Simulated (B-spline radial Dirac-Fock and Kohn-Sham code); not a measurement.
# Core and valence levels of Po³⁹⁺

System: the Po³⁹⁺ ion, 1s2 2s2 2p6 3s2 3p6 3d10 4s2 4p6 4d9; nuclear rms radius 5.5628 fm (A = 209).

Input file task.json (cfg lists n, l and occupation; rrms is the nuclear radius in fm):

```json
{"items": [{
  "Z": 84,
  "q": 39,
  "cfg": [[1, 0, 2], [2, 0, 2], [2, 1, 6], [3, 0, 2], [3, 1, 6], [3, 2, 10], [4, 0, 2], [4, 1, 6], [4, 2, 9]],
  "A": 209,
  "rrms": 5.5628,
  "do": ["binding"]
}]}
```

Command: `python xray_run.py task.json out`

Calculated with a radial atomic solver, using ΔSCF Dirac-Fock with Breit, self-energy and vacuum polarisation, finite nucleus, configuration average. Correlation and solid-state effects are left out. Energies are counted from the vacuum level. Not every subshell is listed.

All terms are in eV, carry their sign (relaxation lowers the binding energy) and add up to the binding energy; ⟨r⟩ is the mean radius of the orbital in the initial state.

| subshell | −ε (Koopmans) | relaxation | Breit | self-energy | vacuum polarisation | binding energy | ⟨r⟩ (bohr) |
| --- | --- | --- | --- | --- | --- | --- | --- |
| K (1s) | 95394.9 | -69.75 | -351.80 | -238.40 | 52.55 | 94787.5 | 0.016 |
| L1 (2s) | 18736.4 | -31.21 | -42.49 | -36.73 | 7.69 | 18633.6 | 0.065 |
| L2 (2p1/2) | 18043.0 | -36.34 | -69.67 | -1.75 | 0.62 | 17935.9 | 0.053 |
| L3 (2p3/2) | 15584.6 | -31.87 | -40.11 | -3.14 | -0.25 | 15509.2 | 0.062 |
| M1 (3s) | 5862.2 | -9.62 | -8.64 | -8.70 | 1.79 | 5837.0 | 0.167 |
| M2 (3p1/2) | 5553.0 | -10.66 | -14.22 | -0.62 | 0.16 | 5527.7 | 0.158 |
| M3 (3p3/2) | 4985.2 | -9.11 | -7.83 | -0.83 | -0.07 | 4967.3 | 0.173 |
| M4 (3d3/2) | 4490.0 | -11.39 | -6.38 | 0.59 | -0.08 | 4472.8 | 0.151 |
| N1 (4s) | 2495.5 | -1.69 | -2.52 | -2.61 | 0.54 | 2489.2 | 0.347 |
| N2 (4p1/2) | 2356.1 | -1.80 | -4.07 | -0.18 | 0.05 | 2350.1 | 0.344 |
| N3 (4p3/2) | 2185.8 | -1.50 | -2.18 | -0.25 | -0.02 | 2181.9 | 0.369 |
| N4,5 (4d) | 1942.7 | -1.61 | -1.29 | 0.11 | -0.02 | 1939.9 | 0.367 |

For the deepest level, K (1s), the Breit terms make up -0.371 % of the binding energy, QED -0.196 % and orbital relaxation -0.074 %.

Spin-orbit splittings: 2p 2426.7 eV, 3p 560.4 eV, 4p 168.3 eV.

Going to the tabulated ground configuration of the next ion removes an electron from N4,5 (4d), computed at 1939.9 eV. NIST lists 1923 ± 4 eV as the ionisation energy of this species (theoretical), -16.88 eV from the computed value. Where a p, d or f shell is open in either ion the computed value averages over both j values and all terms, while the table refers to the lowest levels; that difference holds spin-orbit splitting (largest in heavy or highly charged ions), term energies where several electrons share open shells, and correlation, and it can reach 10 % or more.
